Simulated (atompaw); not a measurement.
Pseudopotential generation for tantalum (Ta): PAW (atompaw), PBEsol, non-relativistic.

```
Element                 : Ta
Generator               : atompaw 4.2.0.5
Type                    : PAW
Functional              : PBEsol
Relativity              : non-relativistic
Frozen core             : [Kr] 4d10 4f14
Valence charge          : 13
Reference configuration : 5s2 5p6 5d3 6s1 6p0 (charge +1)
Partial waves           : 5s (bound): rc 1.65 bohr; 6s (bound): rc 1.60 bohr; 5p (bound): rc 1.65 bohr; 6p (bound, empty): rc 2.30 bohr; 5d (bound): rc 2.30 bohr; 5d channel at 0.15 Ry: rc 2.30 bohr
Local potential         : ultrasoft scheme with l = 3 at 0 Ry, radius 1.85 bohr
Core correction         : smooth core density matched at 1.45 bohr
Augmentation charge     : sinc compensation charge, radius 2.05 bohr; PAW radius 2.30 bohr; waves and projectors: custom rrkj gramschmidtortho
```

All-electron outer shells of the reference configuration (PBEsol, non-relativistic, ld1.x):

```
shell  level (eV)  outermost node (bohr)  outermost maximum (bohr)
   5s      -67.25                   0.59                      1.07
   5p      -44.19                   0.61                      1.17
   4f      -39.28                      –                      0.43
   5d      -11.45                   0.65                      1.54
   6s      -10.32                   1.44                      2.92
   6p       -6.46                   1.64                      3.57
```

**Question.** Does the generator finish with these settings?

**Answer.** Yes, a potential is produced.

**Question.** Estimate the cutoffs (Ry, on a coarse ladder) from which the occupation-weighted sum of valence levels, in a spherical-Bessel basis at the reference potential, stays within 10 and 1 mRy of its value at 400 Ry.

**Answer.** 30 Ry and 50 Ry.

**Question.** What does a ghost test show?

**Answer.** No extra level below or beside the all-electron valence levels (s, p, d, f tested).

**Question.** Is the overlap operator S = 1 + Σ q|β⟩⟨β| positive definite (Bessel basis up to 400 Ry)?

**Answer.** Barely: its lowest eigenvalue is 0.018 (p channel).

**Question.** Which valence shell sets the plane-wave cutoff?

**Answer.** 5p: its level needs 30 Ry to come within 1 mRy, against 21 Ry for 5s.

Cost: the atompaw run behind this took 0.95 s on one thread (processor not recorded).
